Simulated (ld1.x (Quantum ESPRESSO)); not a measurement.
## Pseudopotential generation for Al: RRKJ, PBE, scalar-relativistic.

```
Element                 : Al
Generator               : ld1.x (Quantum ESPRESSO) 7.5
Type                    : norm-conserving RRKJ (Kleinman–Bylander form)
Functional              : PBE
Relativity              : scalar-relativistic
Frozen core             : [Ne]
Valence charge          : 3
Reference configuration : 3s2 3p1
Partial waves           : 3s (bound): rc 1.90 bohr; 3p (bound): rc 1.70 bohr
Local potential         : all-electron potential smoothed inside 1.35 bohr (lloc = -2)
Core correction         : Bessel-smoothed model core inside 1.75 bohr
```

All-electron outer shells of the reference configuration (PBE, scalar-relativistic, ld1.x):

| shell | level (eV) | outermost node (bohr) | outermost maximum (bohr) |
| --- | --- | --- | --- |
| 2s | -108.17 | 0.16 | 0.50 |
| 2p | -69.64 | – | 0.43 |
| 3s | -7.75 | 0.80 | 2.09 |
| 3p | -2.71 | 0.82 | 2.64 |

Question: Does this generation succeed?

Answer: No. ld1.x (Quantum ESPRESSO) 7.5 stopped with "compute_phi: phi has nodes before r_c": the RRKJ expansion in Bessel functions gave a pseudo-wave with a node inside its radius. Before that it printed "This function has    1 nodes for 0 < r <    1.887".

Timing: the calculation behind this lasted 0.07 s of wall time on one thread (processor not recorded).
